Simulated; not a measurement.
Steps of a relaxation of C2H8B2 (`BB(C)C`) with RKS PBE-D4/def2-SVP.

```sh
$ dft run in.yaml --threads 2 --pin off --events-out ev --progress --plain --max-ram 4352MiB
```

```yaml
crystal:
  periodic: [false, false, false]
  atoms:
    - {symbol: B, position_ang: [-0.987100, 1.374700, -0.095900]}
    - {symbol: B, position_ang: [-0.069800, 0.072000, -0.010200]}
    - {symbol: C, position_ang: [0.574400, -0.304600, 1.368200]}
    - {symbol: C, position_ang: [0.250100, -0.803100, -1.311600]}
    - {symbol: H, position_ang: [-1.220000, 2.078900, 0.831800]}
    - {symbol: H, position_ang: [-1.540200, 1.727400, -1.136300]}
    - {symbol: H, position_ang: [-0.156900, -0.479900, 2.144300]}
    - {symbol: H, position_ang: [1.297000, 0.543900, 1.712100]}
    - {symbol: H, position_ang: [1.224400, -1.208200, 1.322600]}
    - {symbol: H, position_ang: [-0.793400, -1.201100, -1.653700]}
    - {symbol: H, position_ang: [0.832500, -1.669600, -1.055400]}
    - {symbol: H, position_ang: [0.665800, -0.185500, -2.081900]}
basis:
  gaussian: {orbitals: def2-SVP}
hamiltonian: {xc: pbe, dispersion: d4}
relax: {f_tol: 0.03, max_steps: 200}
```

Positions (Å) and forces (eV/Å) along the path, 10 of 10 steps:

```xyz
12
step=1 energy=-3546.8835 eV
B    -0.987    1.375   -0.096   -2.078    2.337   -1.044
B    -0.070    0.072   -0.010    2.125   -2.608   -0.248
C     0.574   -0.305    1.368    1.973    0.163   -0.507
C     0.250   -0.803   -1.312   -2.549   -0.199    1.616
H    -1.220    2.079    0.832   -0.099    0.529    0.643
H    -1.540    1.727   -1.136    0.034   -0.004    0.093
H    -0.157   -0.480    2.144   -0.691    0.212    0.925
H     1.297    0.544    1.712   -1.139   -0.750   -0.277
H     1.224   -1.208    1.323   -0.075   -0.016    0.036
H    -0.793   -1.201   -1.654    1.203    0.642    0.099
H     0.833   -1.670   -1.055    0.885   -0.857   -0.120
H     0.666   -0.185   -2.082    0.412    0.552   -1.217
12
step=2 energy=-3547.3471 eV
B    -1.045    1.413   -0.105   -0.293    0.936   -0.351
B    -0.011    0.067   -0.008    0.420   -1.256   -0.068
C     0.598   -0.358    1.381    0.401    0.050    0.031
C     0.267   -0.813   -1.302   -0.500    0.104    0.507
H    -1.227    2.171    0.825   -0.053    0.080    0.198
H    -1.597    1.762   -1.142   -0.090   -0.157    0.072
H    -0.169   -0.405    2.183   -0.031    0.096    0.057
H     1.281    0.483    1.706   -0.274   -0.240   -0.066
H     1.197   -1.300    1.399   -0.140    0.190   -0.036
H    -0.742   -1.225   -1.608    0.373    0.211    0.067
H     0.948   -1.670   -1.140    0.123    0.015   -0.168
H     0.579   -0.180   -2.154    0.065   -0.031   -0.244
12
step=3 energy=-3547.4532 eV
B    -1.033    1.440   -0.109    0.047   -0.057   -0.079
B     0.000    0.020    0.000   -0.194    0.195   -0.074
C     0.558   -0.389    1.418   -0.113   -0.229    0.023
C     0.301   -0.787   -1.325    0.278   -0.002    0.095
H    -1.072    2.288    0.780    0.076   -0.010   -0.176
H    -1.754    1.651   -1.088    0.012   -0.086    0.265
H    -0.204   -0.324    2.234    0.124    0.008   -0.159
H     1.289    0.418    1.687   -0.057   -0.058   -0.077
H     1.087   -1.366    1.481   -0.057    0.126    0.010
H    -0.677   -1.274   -1.580    0.083    0.053    0.066
H     1.072   -1.591   -1.251   -0.152    0.158   -0.051
H     0.510   -0.141   -2.213   -0.047   -0.099    0.156
12
step=4 energy=-3547.5125 eV
B    -1.031    1.447   -0.110    0.092   -0.269   -0.027
B    -0.002    0.007    0.003   -0.396    0.687   -0.062
C     0.526   -0.413    1.427   -0.267   -0.230    0.128
C     0.332   -0.765   -1.329    0.447   -0.034   -0.170
H    -0.928    2.393    0.690    0.036   -0.223   -0.417
H    -1.902    1.556   -0.996    0.226   -0.047    0.482
H    -0.230   -0.299    2.246    0.190   -0.050   -0.213
H     1.287    0.370    1.673    0.008   -0.028   -0.074
H     1.019   -1.408    1.506   -0.051    0.112    0.006
H    -0.629   -1.291   -1.566    0.027   -0.003    0.060
H     1.140   -1.539   -1.285   -0.256    0.229    0.019
H     0.495   -0.113   -2.226   -0.056   -0.144    0.269
12
step=5 energy=-3547.6354 eV
B    -1.024    1.435   -0.110    0.112   -0.292    0.003
B    -0.011    0.019    0.002   -0.388    0.653   -0.056
C     0.487   -0.437    1.423   -0.206   -0.130    0.189
C     0.365   -0.735   -1.325    0.302   -0.014   -0.230
H    -0.812    2.461    0.543    0.074   -0.133   -0.269
H    -2.015    1.481   -0.849    0.136   -0.068    0.306
H    -0.247   -0.292    2.252    0.115   -0.065   -0.144
H     1.276    0.325    1.644    0.050   -0.024   -0.044
H     0.956   -1.440    1.501   -0.046    0.048   -0.019
H    -0.584   -1.289   -1.541    0.005   -0.047    0.043
H     1.187   -1.489   -1.279   -0.152    0.161    0.041
H     0.498   -0.093   -2.228   -0.002   -0.089    0.180
12
step=6 energy=-3547.7502 eV
B    -1.024    1.430   -0.111   -0.015   -0.056    0.007
B    -0.029    0.044    0.000   -0.397    0.578   -0.038
C     0.437   -0.456    1.419    0.006   -0.076    0.100
C     0.398   -0.696   -1.322    0.151   -0.103   -0.109
H    -0.719    2.522    0.379    0.048   -0.196   -0.233
H    -2.119    1.427   -0.687    0.186   -0.073    0.259
H    -0.241   -0.271    2.282    0.011   -0.055   -0.153
H     1.297    0.239    1.599    0.038   -0.047   -0.022
H     0.844   -1.487    1.460   -0.037   -0.001    0.027
H    -0.514   -1.322   -1.501    0.030   -0.043    0.028
H     1.255   -1.398   -1.236   -0.052    0.078   -0.017
H     0.491   -0.088   -2.249    0.030   -0.005    0.150
12
step=7 energy=-3547.8326 eV
B    -1.030    1.439   -0.111   -0.103    0.089   -0.006
B    -0.049    0.074   -0.003   -0.179    0.268   -0.016
C     0.412   -0.466    1.409    0.024    0.029   -0.014
C     0.415   -0.675   -1.315   -0.008   -0.029    0.014
H    -0.650    2.573    0.201   -0.015   -0.241   -0.167
H    -2.201    1.392   -0.508    0.240   -0.033    0.190
H    -0.253   -0.271    2.277    0.023   -0.027   -0.079
H     1.321    0.166    1.585   -0.019   -0.049    0.024
H     0.759   -1.519    1.416   -0.036   -0.024    0.027
H    -0.453   -1.364   -1.478    0.047   -0.001   -0.022
H     1.307   -1.325   -1.193    0.016    0.036   -0.022
H     0.497   -0.077   -2.246    0.012   -0.017    0.072
12
step=8 energy=-3547.8758 eV
B    -1.036    1.442   -0.108    0.032    0.020   -0.027
B    -0.056    0.099   -0.005    0.003   -0.140    0.005
C     0.401   -0.470    1.397   -0.008    0.097    0.137
C     0.424   -0.662   -1.305   -0.047    0.039   -0.137
H    -0.593    2.579    0.010   -0.066   -0.048   -0.045
H    -2.241    1.356   -0.316    0.064    0.039    0.064
H    -0.278   -0.255    2.246    0.007   -0.006    0.061
H     1.338    0.105    1.608   -0.025   -0.047    0.007
H     0.682   -1.544    1.409   -0.012    0.017   -0.070
H    -0.404   -1.393   -1.486    0.049    0.012    0.006
H     1.351   -1.261   -1.189   -0.009    0.022    0.056
H     0.490   -0.052   -2.227    0.012   -0.006   -0.057
12
step=9 energy=-3547.8868 eV
B    -1.041    1.449   -0.111    0.054   -0.077    0.005
B    -0.067    0.100   -0.005   -0.043    0.058   -0.006
C     0.388   -0.470    1.400    0.034   -0.009    0.051
C     0.428   -0.652   -1.308    0.002   -0.039   -0.047
H    -0.594    2.586   -0.082    0.004    0.019   -0.004
H    -2.255    1.374   -0.224   -0.020    0.004    0.003
H    -0.269   -0.248    2.264   -0.007    0.003   -0.004
H     1.354    0.053    1.607   -0.018   -0.019   -0.012
H     0.626   -1.556    1.383   -0.011    0.021   -0.002
H    -0.357   -1.428   -1.486    0.025    0.014    0.010
H     1.380   -1.208   -1.165   -0.017    0.017    0.002
H     0.484   -0.054   -2.239   -0.004    0.007    0.005
12
step=10 energy=-3547.8879 eV
B    -1.040    1.447   -0.111   -0.014    0.020   -0.001
B    -0.070    0.103   -0.006    0.018   -0.026    0.003
C     0.382   -0.471    1.401   -0.005   -0.003   -0.007
C     0.430   -0.648   -1.309    0.005    0.005    0.007
H    -0.592    2.585   -0.090   -0.003    0.002   -0.002
H    -2.256    1.373   -0.215   -0.003    0.005    0.001
H    -0.262   -0.228    2.269   -0.002    0.004   -0.002
H     1.366    0.022    1.595    0.012    0.006    0.003
H     0.588   -1.562    1.384   -0.005   -0.010    0.004
H    -0.331   -1.448   -1.473   -0.010   -0.010   -0.004
H     1.397   -1.174   -1.166    0.011    0.001   -0.003
H     0.464   -0.055   -2.244   -0.004    0.004    0.001
```

Run time 13 s (2 threads of an Arm Neoverse V2 on a shared host); peak host memory 0.12 GiB.
